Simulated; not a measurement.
# Match the barriers

Saddle point of CH$_{7}$BOS, closed shell (CH₅BO ([BH2][O][CH3]) + H₂S → BH₃S ([BH2][SH]) + CH₄O ([CH3][OH]) (still joined by a long B–O bond); bonds formed: B1–S7, O2–H6; bonds broken: H6–S7; bonds weakened to dative contacts: B1–O2), PBE0-D4/def2-TZVP structure:

B1  (-0.933, 0.201, -0.460)
O2  (0.074, 0.012, 0.647)
C3  (0.771, -1.217, 0.686)
H4  (-2.028, 0.511, -0.084)
H5  (-0.838, -0.614, -1.339)
H6  (0.615, 1.084, -0.030)
S7  (0.023, 1.876, -1.183)
H8  (1.505, -1.171, 1.492)
H9  (0.073, -2.034, 0.886)
H10  (1.280, -1.420, -0.263)
H11  (-0.542, 2.770, -0.353)
(Å)

Program: an electronic-structure code. Basis: def2-TZVPP, with def2-QZVPP for the basis limit. Cores are frozen in the correlated methods. Extrapolation: Hartree–Fock as exp(−7.88 √X), correlation as X^−2.97. Four methods, as single points on the PBE0-D4 structures, gave these electronic barriers from the start structure: 58.3, 70.3, 80.2, 163.9 kJ/mol.

(1) The methods were, in alphabetical order, HF, MP2, PBE-D4, r2SCAN-D4. Which gave which? (A judgement: the text doesn't fix the answer.)

No T1 diagnostic of these runs exceeds 0.013.

Answers

(1) By the calculation: PBE-D4 58.3; r2SCAN-D4 70.3; MP2 80.2; HF 163.9 kJ/mol. For comparison, CCSD(T) at an estimated basis limit (MP2 extrapolated from triple and quadruple zeta, plus CCSD(T) − MP2 in triple zeta) gives 90.7 kJ/mol.

Labels in which every atom is bracketed show which atoms are joined, not bond orders.

For scale, one of the runs: CCSD(T)/def2-TZVPP, 233 basis functions, launched by `dft run in.yaml --threads 4 --pin off --events-out ev --progress --plain --max-ram 9574MiB`. The run took 110 s on 4 CPU threads of an Arm Neoverse V1 (shared host), with 4.2 GiB of host memory at its peak.
